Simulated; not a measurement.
Values are calculated unless marked as measured or tabulated.
Species: Mo3+. Configuration: [Kr] 4d2 5p1 (not the ground configuration). Level of theory: scalar-relativistic Kohn-Sham, BLYP, spin-unpolarised, spherical densities, finite nucleus; Fermi nuclear charge, rms radius 4.4091 fm (a radial shooting solver on a logarithmic mesh with Libxc functionals).

Normalised radial functions P(r) = r R(r), r in bohr:

r	4s	4p
0.001192	0.0411	0.0007
0.001603	0.0535	0.0012
0.002137	0.0687	0.0019
0.002874	0.0881	0.0033
0.003864	0.1117	0.0056
0.005195	0.1393	0.0096
0.006928	0.1689	0.0160
0.009315	0.1994	0.0268
0.01252	0.2245	0.0442
0.01684	0.2352	0.0716
0.02246	0.2191	0.1110
0.03019	0.1601	0.1673
0.04059	0.0468	0.2374
0.05414	-0.1113	0.3074
0.07279	-0.2855	0.3526
0.09787	-0.3893	0.3239
0.1316	-0.3170	0.1725
0.1755	-0.0297	-0.0972
0.2359	0.3783	-0.4071
0.3172	0.6084	-0.5525
0.4265	0.3772	-0.3470
0.5688	-0.2558	0.1749
0.7648	-0.9097	0.7633
1.028	-1.1118	1.0418
1.382	-0.8100	0.8761
1.844	-0.3796	0.4965
2.479	-0.1046	0.1785
3.333	-0.0153	0.0372
4.445	-0.0011	0.0041
5.977	0.0000	0.0002
8.035	0.0000	0.0000
10.8	0.0000	0.0000

4s: eigenvalue -101.58 eV, 3 radial nodes at r = 0.0445, 0.179, 0.513 bohr, <r> = 1.09 bohr, 90 % of the charge inside 1.58 bohr. 4p: eigenvalue -74.996 eV, 2 radial nodes at r = 0.160, 0.523 bohr, <r> = 1.20 bohr, 90 % of the charge inside 1.76 bohr.

Cost: the calculation behind this needed 0.15 s of wall time on one thread (processor not recorded).
